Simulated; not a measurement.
Coulomb parameter of the 6d shell of the hassium ion Hs2+ in the model configuration [Rn] 5f14 6d4.5 7s1.5, as a second difference U = [E(n + 0.25) + E(n - 0.25) - 2 E(n)] / (0.25)^2 with all orbitals relaxed. "Bare": the charge of the atom changes with n. "Screened": the 7s shell takes up the change at fixed total charge, which measures U(6d,6d) + U(7s,7s) - 2 U(6d,7s). Method: scalar-relativistic Kohn-Sham, BLYP, spin-unpolarised, spherical densities, finite nucleus; Fermi nuclear charge, rms radius 5.97 fm (estimated from 0.836 A^(1/3) + 0.57 fm); computed with a radial shooting solver on a logarithmic mesh with Libxc functionals.

| case | configuration | E - E(n) (eV) |
|---|---|---|
| start | [Rn] 5f14 6d4.5 7s1.5 | 0.000 |
| bare +0.25 | [Rn] 5f14 6d4.75 7s1.5 | -5.555 |
| bare -0.25 | [Rn] 5f14 6d4.25 7s1.5 | 6.219 |
| screened +0.25 | [Rn] 5f14 6d4.75 7s1.25 | 0.172 |
| screened -0.25 | [Rn] 5f14 6d4.25 7s1.75 | -0.141 |

U(bare) = 10.634 eV, U(screened by 7s) = 0.496 eV, against the Slater integral F0(6d,6d) = 13.093 eV with frozen orbitals.

Timing: 5 timed runs behind this needed 0.23 to 0.24 s of wall time each (median 0.24 s), on one thread (processor not recorded).
